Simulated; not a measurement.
**Ligand exchange: Ge(CH3)Cl3 + C2HClF2 → GeCl4 + C3H4F2**

Species: Ge(CH3)Cl3 (trichloro(methyl)germane), singlet; C2HClF2 `F/C=C(\F)Cl`, singlet; GeCl4 (germanium tetrachloride) `[Cl][Ge]([Cl])([Cl])[Cl]`, singlet; C3H4F2 `C/C(F)=C/F`, singlet. The partners trade CH3 for Cl: Ge–CH3 and C–Cl bonds give way to Ge–Cl and C–CH3.

Shapes, held fixed at every level: PBE0-D4/def2-TZVP. Programs: an electronic-structure code. Electronic energies: no zero-point or thermal term.

```
               level                    kind  ΔE (kJ/mol)  less CCSD(T)/def2-TZVPP
       HF/def2-TZVPP            Hartree–Fock       -121.2                    -19.8
   PBE-D4/def2-TZVPP                     GGA        -94.4                     +7.0
r2SCAN-D4/def2-TZVPP                meta-GGA       -100.4                     +1.0
  wB97X-V/def2-TZVPP  range-separated hybrid       -102.4                     -1.0
   B2PLYP/def2-TZVPP           double hybrid       -103.5                     -2.1
      MP2/def2-TZVPP     perturbation theory       -101.7                     -0.3
     CCSD/def2-TZVPP   coupled cluster or CI       -104.3                     -2.9
  CCSD(T)/def2-TZVPP   coupled cluster or CI       -101.4                      0.0
```

The highest level, CCSD(T)/def2-TZVPP, gives ΔE = -101.4 kJ/mol; the levels span -121.2 to -94.4. The column of differences is taken from that level and isn't an error. No measured value is set beside it here. Relativity is left out for Ge. Outer-core shells of Ge are correlated, in sets that cover them unevenly.

Run times: 23 timed runs behind this (inputs of 5 to 9 atoms) took 0.85 s to 3.9 min of wall time each (median 4.4 s), on 2 to 4 threads of Arm Neoverse V1 or Intel Xeon 6975P-C (where recorded). Of these: PBE-D4/def2-TZVPP single point (4 runs), 0.85 to 3 s each; CCSD(T)/def2-TZVPP single point (4 runs), 21 s to 3.9 min each. Each time covers all that its run computed. Some hosts were shared, and the program was a development build.
